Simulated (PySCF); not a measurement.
Al2(mu-F)2(H)4 (Al₂F₂H₄), SMILES [F][AlH2].[F][AlH2] (of the two monomers; the molecule is their bridged dimer), neutral, multiplicity 1. Atoms are numbered in the order given.

```xyz
8

Al     0.0000     0.0000    -1.4144
Al     0.0000     0.0000     1.4144
F      0.0000     1.1887     0.0000
H     -1.4165     0.0000    -2.0995
H      1.4165     0.0000    -2.0995
F      0.0000    -1.1887     0.0000
H     -1.4165     0.0000     2.0995
H      1.4165     0.0000     2.0995
```
Charge 0, spin multiplicity 1.

Coordinates come from a ωB97X-D3(BJ)/def2-SVP optimisation. The isomer is the one that the SMILES or the coordinates give; other isomers of the formula were not compared.

The numbers are results of HF/def2-TZVP (PySCF), not measurements.

Atomic charges (e):

```tsv
atom	Löwdin	meta-Löwdin	IAO
Al1	0.17	0.92	?
Al2	0.17	0.92	?
F3	0.09	-0.55	?
H4	-0.13	-0.19	?
H5	-0.13	-0.19	?
F6	0.09	-0.55	?
H7	-0.13	-0.19	?
H8	-0.13	-0.19	?
```

Problem. Complete the blanks. (An estimate is asked for; the answer gives what the named calculation found.)

Solution. 
- Al1, IAO: 1.09
- Al2, IAO: 1.09
- F3, IAO: -0.58
- H4, IAO: -0.26
- H5, IAO: -0.26
- F6, IAO: -0.58
- H7, IAO: -0.26
- H8, IAO: -0.26
